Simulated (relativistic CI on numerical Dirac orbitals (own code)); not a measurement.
Radial Dirac CI calculation of Lr3+.

Command:

```sh
python run_levels.py task.json out
```

Input:

```
atom Lr  Z=103  charge=3  electrons=100
nucleus A=266  rms_radius_fm=5.9465
hamiltonian dirac-coulomb  breit=on  qed=on  c_scale=1
orbitals kli  potential=per-configuration
slater_scale 1
correlation none
mixing on
grid step=0.0125 r_max=121.35
scf mixing=0.1 start=green max_iterations=150 tolerance=1e-06 node_fill=0.05
configurations
  [Rn] 5f14
  [Rn] 5f13 7s
end
```

Output:

```
SCF 1: [Rn] 5f14
 iter      energy (Ha)   residual   last orbital (Ha)
    1    -37618.461729   3.78e+00     -4.62827
    2    -37645.762013   3.12e+00     -4.08797
    3    -37698.803150   1.03e+00     -2.15149
    4    -37701.820066   6.41e-01     -2.24892
    5    -37703.966300   5.71e-01     -2.34794
    6    -37704.848127   3.78e-01     -2.28869
    7    -37705.432353   8.07e-02     -2.20280
    8    -37705.450090   5.03e-02     -2.19129
    9    -37705.447219   2.73e-02     -2.17529
   10    -37705.455749   9.24e-03     -2.18119
   11    -37705.459195   1.94e-03     -2.18595
   12    -37705.458888   9.90e-04     -2.18532
   13    -37705.458653   2.11e-04     -2.18516
   14    -37705.458615   7.77e-05     -2.18508
   15    -37705.458599   5.28e-06     -2.18504
   16    -37705.458599   3.69e-06     -2.18504
   17    -37705.458601   6.19e-07     -2.18504
SCF 2: [Rn] 5f13 7s
 iter      energy (Ha)   residual   last orbital (Ha)
    1    -37623.270271   3.67e+00     -1.97561
    2    -37648.772105   3.03e+00     -1.78504
    3    -37699.970345   8.81e-01     -1.15755
    4    -37701.741314   6.27e-01     -1.17860
    5    -37703.314822   6.59e-01     -1.16446
    6    -37704.867860   2.24e-01     -1.13312
    7    -37705.008448   1.13e-02     -1.11548
    8    -37704.997729   2.15e-02     -1.11256
    9    -37705.006137   5.47e-04     -1.11322
   10    -37705.006654   1.47e-03     -1.11326
   11    -37705.006300   1.31e-04     -1.11298
   12    -37705.006312   9.80e-05     -1.11297
   13    -37705.006334   2.88e-06     -1.11299
   14    -37705.006334   2.40e-07     -1.11299
orbital energies (Ha): 5p3/2 -11.9369  5d3/2 -7.3967  5d5/2 -6.7720  6s -3.8368  6p1/2 -2.8785  6p3/2 -2.1850  5f5/2 -1.7382  5f7/2 -1.6419
configuration averages (Ha): Dirac-Coulomb, Breit, QED
  5f14                        -37705.458601   57.319101   41.200888
  5f13 7s                     -37705.006334   57.324767   41.203747
levels: no., configuration, term, J, E (cm-1), weight
   1 5f14                   1S   0                0.0  1.00
   2 5f13 7s                3F*  4            91835.7  1.00
   3 5f13 7s                1F*  3            92630.6  0.54
   4 5f13 7s                3F*  2           112711.1  1.00
   5 5f13 7s                3F*  3           113315.8  0.54
lowest total energy -37606.938612 Ha
end: converged
```

Against the reference input this run has: end of the grid at 121.35 bohr, SCF mixing 0.1, SCF tolerance 1e-06. The reference run ends at -37606.938613 Ha with Breit and QED terms. The change (end of the grid at 121.35 bohr, SCF mixing 0.1, SCF tolerance 1e-06) leaves the energy and the levels as they were.

With so few configurations and no correlation, terms lie too far apart (by 10 to 50 % or more near neutrality), their order can be wrong, and levels of other configurations are missing. Levels that differ in their count of f electrons can be misplaced by tens of thousands of cm⁻¹.

Run time about 0.35 s of CPU on one thread of Neoverse-V1 (shared host).
